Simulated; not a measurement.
Species: Po17+. Configuration: [Kr] 4d10 4f14 5s2 5p5 (the NIST ground configuration). All-electron calculation, scalar-relativistic Kohn-Sham, exchange-only LDA, spin-polarised, spherical densities, point nucleus; open shells are filled with parallel spins first (spin-orbit coupling, left out, can overturn this in heavy ions). Program: a radial shooting solver on a logarithmic mesh with Libxc functionals.

Radial electron density D(r) = 4 pi r^2 rho(r):

```
   r/bohr * D(r) (the largest magnitude, 159, reaches the edge; | marks zero)
  0.00134 |      *
 0.001759 |         *
 0.002309 |             *
 0.003006 |                  *
 0.003946 |                         *
 0.005179 |                               *
 0.006798 |                                    *
 0.008852 |                                       *
  0.01162 |                                       *
  0.01525 |                                     *
  0.02002 |                                   *
  0.02607 |                                      *
  0.03421 |                                               *
  0.04491 |                                                      *
  0.05895 |                                                   *
  0.07676 |                                           *
   0.1007 |                                             *
   0.1322 |                                                   *
   0.1736 |                                          *
    0.226 |                              *
   0.2967 |                                *
   0.3894 |                                *
   0.5111 |                  *
   0.6656 |         *
   0.8736 |    *
    1.147 | *
    1.505 *
     1.96 *
    2.572 *
```

D(r) has 4 maxima, at r = 0.0101, 0.0479, 0.134, 0.340 bohr, and minima at 0.0199, 0.0852, 0.243 bohr, inside which lie 1.87, 10.91, 30.19 electrons.

Cost: the calculation behind this took 0.3 s (wall time) on one thread (processor not recorded).
